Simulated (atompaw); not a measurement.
**How hard is this protactinium PAW (atompaw) potential?**

```json
{
  "Element": "protactinium (Pa)",
  "Generator": "atompaw 4.2.0.5",
  "Type": "PAW",
  "Functional": "LDA (PW92)",
  "Relativity": "scalar-relativistic",
  "Frozen core": "[Xe] 4f14",
  "Valence charge": "23",
  "Reference configuration": "5d10 5f2 6s2 6p6 6d1 7s2 7p0",
  "Partial waves": "6s (bound); 7s (bound); 6p (bound); 7p (bound, empty); 5d (bound); 6d (bound); 5f (bound); 5f channel at 1.45 Ry",
  "Local potential": "bessel scheme, radius 2.30 bohr",
  "Core correction": "smooth core density matched at 2.35 bohr",
  "Augmentation charge": "besselshape compensation charge, radius 2.85 bohr; PAW radius 2.85 bohr; waves and projectors: bloechl"
}
```

The pseudo-atom Hamiltonian at the reference potential is diagonalised in spherical Bessel functions j_l(qr) that vanish at 20 bohr, with q² up to the cutoff. All-electron valence levels (Ry): 6s -3.3742, 7s -0.3175, 6p -1.6557, 7p -0.0909, 5d -6.8457, 6d -0.1839, 5f -0.1836.

How do the lowest levels (Ry) of each channel move with the cutoff, and are there ghosts?

```json
{"cutoff (Ry)": "8", "s #1": "-3.3605", "s #2": "-0.3170", "p #1": "-1.6290", "p #2": "-0.0876", "d #1": "-6.3322", "d #2": "0.0038", "d #3": "0.0901", "f #1": "0.0873", "Σ f·Δε (mRy)": "6054.0"}
{"cutoff (Ry)": "12", "s #1": "-3.3734", "s #2": "-0.3174", "p #1": "-1.6540", "p #2": "-0.0907", "d #1": "-6.6229", "d #2": "-0.0112", "d #3": "0.0811", "f #1": "-0.0763", "Σ f·Δε (mRy)": "2628.1"}
{"cutoff (Ry)": "18", "s #1": "-3.3742", "s #2": "-0.3175", "p #1": "-1.6557", "p #2": "-0.0909", "d #1": "-6.7774", "d #2": "-0.0582", "d #3": "0.0655", "f #1": "-0.1617", "Σ f·Δε (mRy)": "853.3"}
{"cutoff (Ry)": "25", "s #1": "-3.3742", "s #2": "-0.3175", "p #1": "-1.6557", "p #2": "-0.0909", "d #1": "-6.8265", "d #2": "-0.1293", "d #3": "0.0548", "f #1": "-0.1804", "Σ f·Δε (mRy)": "253.3"}
{"cutoff (Ry)": "30", "s #1": "-3.3742", "s #2": "-0.3175", "p #1": "-1.6557", "p #2": "-0.0909", "d #1": "-6.8397", "d #2": "-0.1644", "d #3": "0.0515", "f #1": "-0.1828", "Σ f·Δε (mRy)": "81.6"}
{"cutoff (Ry)": "40", "s #1": "-3.3742", "s #2": "-0.3175", "p #1": "-1.6557", "p #2": "-0.0909", "d #1": "-6.8453", "d #2": "-0.1824", "d #3": "0.0501", "f #1": "-0.1836", "Σ f·Δε (mRy)": "5.5"}
{"cutoff (Ry)": "50", "s #1": "-3.3742", "s #2": "-0.3175", "p #1": "-1.6557", "p #2": "-0.0909", "d #1": "-6.8457", "d #2": "-0.1838", "d #3": "0.0500", "f #1": "-0.1836", "Σ f·Δε (mRy)": "0.4"}
{"cutoff (Ry)": "60", "s #1": "-3.3742", "s #2": "-0.3175", "p #1": "-1.6558", "p #2": "-0.0909", "d #1": "-6.8457", "d #2": "-0.1839", "d #3": "0.0500", "f #1": "-0.1836", "Σ f·Δε (mRy)": "0.0"}
{"cutoff (Ry)": "400", "s #1": "-3.3742", "s #2": "-0.3175", "p #1": "-1.6558", "p #2": "-0.0909", "d #1": "-6.8457", "d #2": "-0.1839", "d #3": "0.0500", "f #1": "-0.1836", "Σ f·Δε (mRy)": "0.0"}
```

Result: no extra level below or beside the all-electron valence levels (s, p, d, f tested); 10 mRy is reached at 40 Ry and 1 mRy at 50 Ry.

Timing: the atompaw run behind this took 12 s of wall time on one thread (processor not recorded).
